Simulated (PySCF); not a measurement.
# At: excitation energy

At [Xe] 4f14 5d10 6s2 6p5 (2P) → At [Xe] 4f14 5d10 6s1 6p6 (2S), as a difference of total energies. Calculation: PySCF 2.14, in aug-cc-pwCVTZ-DK3; the spin-free X2C one-electron Hamiltonian (Gaussian nucleus). The calculations carry no spin-orbit coupling.

| method | excitation energy (eV) |
| --- | --- |
| UHF | 14.706 |
| r2SCANh | 13.203 |
| MN15 | 13.427 |

The upper state lies above the first ionisation limit, where it may autoionise and the basis confines it.
